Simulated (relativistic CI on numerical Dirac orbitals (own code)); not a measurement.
**Line list: Electric-dipole lines, Md³⁹⁺**

These numbers are calculated, not measured: Dirac-Coulomb-Breit CI, KLI orbitals optimised for each configuration, model QED (radiative potential, 1s self-energy scaled to tabulated hydrogen-like ionisation energies), unscaled Slater integrals (own radial code, finite nucleus).

CI space (outside the closed core [Kr]): 4d¹⁰4f¹⁴5s², 4d¹⁰4f¹⁴5s5p, 4d¹⁰4f¹⁴5s5d, 4d¹⁰4f¹⁴5s5f, 4d¹⁰4f¹⁴5p5d, 4d¹⁰4f¹⁴5s5g, 4d¹⁰4f¹³5s²5p, 4d¹⁰4f¹³5s²5d, 4d¹⁰4f¹⁴5s6s, 4d¹⁰4f¹⁴5p5g, 4d¹⁰4f¹⁴5d5f, 4d¹⁰4f¹⁴5s6p, 4d¹⁰4f¹³5s²5f, 4d¹⁰4f¹⁴5s6d, 4d⁹4f¹⁴5s²5p, 4d¹⁰4f¹³5s²6s, 4d¹⁰4f¹⁴5s6f, 4d¹⁰4f¹⁴5p², 4d¹⁰4f¹³5p³, 4d¹⁰4f¹³5p²5d, 4d¹⁰4f¹⁴5d², 4d¹⁰4f¹³5p5d², 4d¹⁰4f¹³5d³, 4d¹⁰4f¹⁴5f², 4d¹⁰4f¹³5p5f², 4d¹⁰4f¹³5d5f², 4d¹⁰4f¹⁴5p5f, 4d¹⁰4f¹³5p²5f, 4d¹⁰4f¹³5p5d5f, 4d¹⁰4f¹⁴5g², 4d¹⁰4f¹³5p5g², 4d¹⁰4f¹³5d5g², 4d¹⁰4f¹⁴5d5g, 4d¹⁰4f¹³5p5d5g, 4d¹⁰4f¹³5d²5g. Double excitations out of closed p, d and f shells are left out; levels of such configurations are missing from the list, as are those of other unlisted configurations, and high levels can miss mixing partners. These lack a partner that the ground configuration has and come out too high: 4d⁹4f¹⁴5s²5p, 4d¹⁰4f¹³5s²6s, 4d¹⁰4f¹³5s²5f.

```tsv
λ vac (Å)	Lower	Upper	A (s⁻¹)	log gf	S velocity/length
28.523	4d¹⁰4f¹³5s²5p ³G4 [10]	4d⁹4f¹⁴5s²5p ³F°3 [97]	3.91e+12	0.52	0.89
44.343	4d¹⁰4f¹³5s²5p ³G4 [10]	4d¹⁰4f¹³5s²5d ³G°4 [46]	1.21e+12	0.51	0.99
44.443	4d¹⁰4f¹³5s²5p ³D3 [9]	4d¹⁰4f¹³5s²5d ³F°3 [45]	1.54e+12	0.50	0.99
44.732	4d¹⁰4f¹³5s²5p ³G3 [13]	4d¹⁰4f¹³5s²5d ³H°4 [50]	2.06e+12	0.75	0.98
44.780	4d¹⁰4f¹³5s²5p ³G4 [10]	4d¹⁰4f¹³5s²5d ³H°5 [43]	2.07e+12	0.84	0.98
44.927	4d¹⁰4f¹⁴5p² ¹D2 [8]	4d¹⁰4f¹⁴5p5d ³F°3 [38]	1.45e+12	0.49	1.16
45.261	4d¹⁰4f¹⁴5p² ³P0 [4]	4d¹⁰4f¹⁴5p5d ³D°1 [19]	2.60e+12	0.38	1.16
45.479	4d¹⁰4f¹⁴5s5p ³P°1 [3]	4d¹⁰4f¹⁴5s5d ³D2 [12]	1.78e+12	0.44	1.01
53.606	4d¹⁰4f¹⁴5s5p ³P°2 [5]	4d¹⁰4f¹⁴5p² ³P2 [18]	1.05e+12	0.36	1.03
54.333	4d¹⁰4f¹⁴5s5d ³D2 [12]	4d¹⁰4f¹⁴5p5d ³F°3 [38]	1.37e+12	0.63	1.15
54.360	4d¹⁰4f¹⁴5s² ¹S0 [1]	4d¹⁰4f¹⁴5s5p ¹P°1 [6]	1.57e+12	0.32	0.98
56.342	4d¹⁰4f¹⁴5s5d ³D3 [15]	4d¹⁰4f¹⁴5p5d ³F°4 [39]	1.27e+12	0.73	1.17
56.627	4d¹⁰4f¹⁴5s5p ¹P°1 [6]	4d¹⁰4f¹⁴5p² ³P2 [18]	1.27e+12	0.48	1.02
70.671	4d¹⁰4f¹⁴5p5d ³F°4 [39]	4d¹⁰4f¹⁴5p5f ³G5 [100]	9.83e+11	0.91	0.87
71.852	4d¹⁰4f¹⁴5p5d ³D°3 [42]	4d¹⁰4f¹⁴5p5f ¹G4 [104]	1.59e+12	1.05	0.93
71.901	4d¹⁰4f¹⁴5s5d ³D3 [15]	4d¹⁰4f¹⁴5s5f ³F°4 [33]	6.63e+11	0.66	0.97
74.417	4d¹⁰4f¹⁴5p² ³P2 [18]	4d¹⁰4f¹⁴5p5d ³D°3 [42]	1.14e+12	0.82	1.20
75.454	4d¹⁰4f¹³5s²5p ³G5 [23]	4d¹⁰4f¹³5s²5d ³H°6 [55]	6.27e+11	0.84	0.94
75.691	4d¹⁰4f¹⁴5s5p ³P°2 [5]	4d¹⁰4f¹⁴5s5d ³D3 [15]	6.06e+11	0.56	1.01
77.206	4d¹⁰4f¹⁴5p² ¹D2 [8]	4d¹⁰4f¹⁴5p5d ³F°3 [22]	4.31e+11	0.43	1.21
```

Terms are leading LS components. Brackets give the number of a level in order of energy, since labels repeat. The list gives strong lines, with weight on those to low levels, among the lowest 400 of 10583 levels, so that lines to higher ones, which can be the strongest, are missing. Levels whose partners in the same complex of configurations lie outside the list can be far off, and so can their lines. Rates are taken at the computed energies, electric ones in the length gauge. A velocity-to-length ratio far from 1 marks an uncertain rate.

At this charge energies of transitions that change n are usually good to better than 1 %, and those within a shell (Δn = 0) to a few per cent.

LS names give the leading component of a level, which can be under half, so a name can repeat, a term be missing and a line seem to break the LS rules.

Time and hardware: the calculation behind this took 17 s (wall time) on one thread of Intel Xeon Platinum 8375C (Ice Lake). The host was shared with other jobs.
